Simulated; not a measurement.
Start from `Fc1cccnc1` and change one atom or group to get `N#Cc1cccnc1`.

PBE0-D4/def2-TZVP geometries, multiplicity 1.

| property | `Fc1cccnc1` |
| --- | --- |
| HOMO energy (B3LYP/def2-TZVPP) / eV | -7.42 |
| size of the dipole moment (PBE/def2-TZVPP) / D | 1.94 |
| LUMO energy (B3LYP/def2-TZVPP) / eV | -1.31 |
| HOMO–LUMO gap (PBE/def2-TZVPP) / eV | 4.09 |
| size of the dipole moment (B3LYP/def2-TZVPP) / D | 2.02 |
| HOMO–LUMO gap (ωB97M-V/def2-TZVPP) / eV | 10.69 |

What does the change do to each property? (An estimate is asked.)

Computed: 
```tsv
property	`N#Cc1cccnc1`	shift
HOMO energy (B3LYP/def2-TZVPP) / eV	-7.89	-0.47
size of the dipole moment (PBE/def2-TZVPP) / D	3.89	1.95
LUMO energy (B3LYP/def2-TZVPP) / eV	-2.15	-0.84
HOMO–LUMO gap (PBE/def2-TZVPP) / eV	3.71	-0.38
size of the dipole moment (B3LYP/def2-TZVPP) / D	3.99	1.97
HOMO–LUMO gap (ωB97M-V/def2-TZVPP) / eV	10.32	-0.37
```

With PBE0 the HOMO falls by 0.53 eV and the LUMO falls by 0.86 eV, so the gap narrows by about 0.33 eV. PBE moves the HOMO by -0.46 eV and ωB97M-V by -0.52 eV. The zero-point energy changes by 17.8 kJ/mol with +3 modes. Dipoles are sizes alone; their direction can turn.

B3LYP here is the variant with VWN-RPA as its local correlation; programs differ in this.

Positive LUMOs are unbound, so they and the gaps depend on the basis.

Wall-clock times of runs on species here (11 to 12 atoms): PBE0-D4/def2-TZVPP single point (2 runs), 2.2 to 2.8 s each on 2 to 4 threads, plus one NVIDIA H100 GPU for one of the runs; PBE0-D4/def2-TZVP vibrational analysis (2 runs), 1.7 to 2.9 min each on 2 to 4 threads, plus one NVIDIA H100 GPU for one of the runs. They ran on AMD EPYC 7B13 or AMD EPYC 7R13. The hosts and some GPUs were shared with other jobs. The program was a development build.
